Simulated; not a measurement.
Consider the ligand exchange at a B–C bond: `BC[CH2][ZnH]` + `[CH3][AlH][OH]` → `B[O][AlH][CH3]` + `C[CH2][ZnH]`.

Program: an electronic-structure code. Geometries: PBE0-D4/def2-TZVP. ΔE: electronic, gas phase. CCSD(T)/CBS adds triple-zeta CCSD(T) − MP2 to the extrapolated MP2 energy (def2 sets, frozen cores). Functionals use def2-TZVPP. Scalar relativity is left out up to krypton. Each species was taken in one conformer, which may not be the lowest.

`BC[CH2][ZnH]`:

```xyz
11

B     1.246   -0.910   -0.381
C    -0.241   -0.611   -0.664
C    -1.043    0.189    0.364
Zn   -0.107    1.756    1.077
H     1.831   -1.793   -0.940
H     1.877   -0.188    0.351
H    -0.089   -0.004   -1.586
H    -0.784   -1.489   -1.035
H    -2.013    0.495   -0.044
H    -1.278   -0.455    1.219
H     0.603    3.009    1.639
```

`[CH3][AlH][OH]`:

Z-matrix (Å, degrees):
```
C
Al 1 1.941
H 1 1.092 2 111.9
H 1 1.095 2 111.0 3 120.7
H 1 1.095 2 111.2 3 -121.1
O 2 1.701 1 117.6 3 -3.3
H 2 1.589 1 124.2 3 176.8
H 6 0.956 2 122.5 1 -179.8
```

`B[O][AlH][CH3]`:

```xyz
10

B    -0.816   -1.958   -1.162
O    -0.489   -1.056   -0.240
Al   -0.074    0.090    0.932
C     0.803    1.727    0.376
H    -1.896   -1.902   -1.695
H    -0.029   -2.822   -1.458
H    -0.451   -0.286    2.419
H     0.981    1.760   -0.701
H     1.767    1.845    0.882
H     0.203    2.602    0.647
```

`C[CH2][ZnH]`:

```xyz
9

C     0.719    0.496    0.732
C    -0.538    0.315   -0.119
Zn   -0.606   -1.323   -1.184
H     0.844   -0.315    1.455
H     0.694    1.430    1.303
H     1.626    0.520    0.122
H    -0.652    1.163   -0.804
H    -1.429    0.335    0.520
H    -0.658   -2.620   -2.026
```

Q: Is it downhill or uphill in electronic energy at CCSD(T)/CBS, and by how much? (Best estimate.)

A: the program gave: Downhill: ΔE = -33.6 kcal/mol.

Q: What do these levels give: PBE-D4, PBE0-D4, ωB97X-V, B2PLYP, PBE, PBE0, MP2/def2-TZVPP, CCSD/def2-TZVPP, CCSD(T)/def2-TZVPP, HF/def2-QZVPP, MP2/def2-QZVPP, SCS-MP2/def2-QZVPP? (Best estimate.)

A: the program gave: PBE-D4 -32.8, PBE0-D4 -33.1, ωB97X-V -33.7, B2PLYP -35.6, PBE -33.3, PBE0 -33.5, MP2/def2-TZVPP -33.9, CCSD/def2-TZVPP -34.4, CCSD(T)/def2-TZVPP -34.0, HF/def2-QZVPP -38.3, MP2/def2-QZVPP -33.7, SCS-MP2/def2-QZVPP -34.7 kcal/mol.

Largest T1 diagnostic among the species: 0.014.

In def2-TZVPP, CCSD(T) changes the Hartree–Fock value by +4.1 kcal/mol (the triples alone add +0.4 kcal/mol) and MP2 by +4.2 kcal/mol. The D4 term adds +0.8 kcal/mol with B3LYP and +0.4 kcal/mol with PBE0; it sums over pairs of atoms, weighted by their polarisabilities, and B3LYP, whose exchange is more repulsive, gets the larger term.

B3LYP here is the variant with VWN-RPA as its local correlation; programs differ in this.

Wall-clock times of runs on species here (8 to 11 atoms): PBE-D4/def2-TZVPP single point (4 runs), 1.8 to 3.1 s each on 2 to 4 threads; PBE0-D4/def2-TZVPP single point (4 runs), 2 to 3.4 s each on 2 to 4 threads; wB97X-V/def2-TZVPP single point (4 runs), 5.5 to 10 s each on 2 to 4 threads; PBE0-D4/def2-TZVP relaxation (4 runs), 11 s to 1.7 min each on 2 to 4 threads; CCSD(T)/def2-TZVPP single point (2 runs), 38 to 82 s each on 2 threads; PBE0-D4/def2-TZVP vibrational analysis (3 runs), 71 s to 2.2 min each on 2 to 4 threads. They ran on various AMD EPYC and Arm Neoverse processors (where recorded). Some hosts were shared, so the times are rough. The program was a development build.
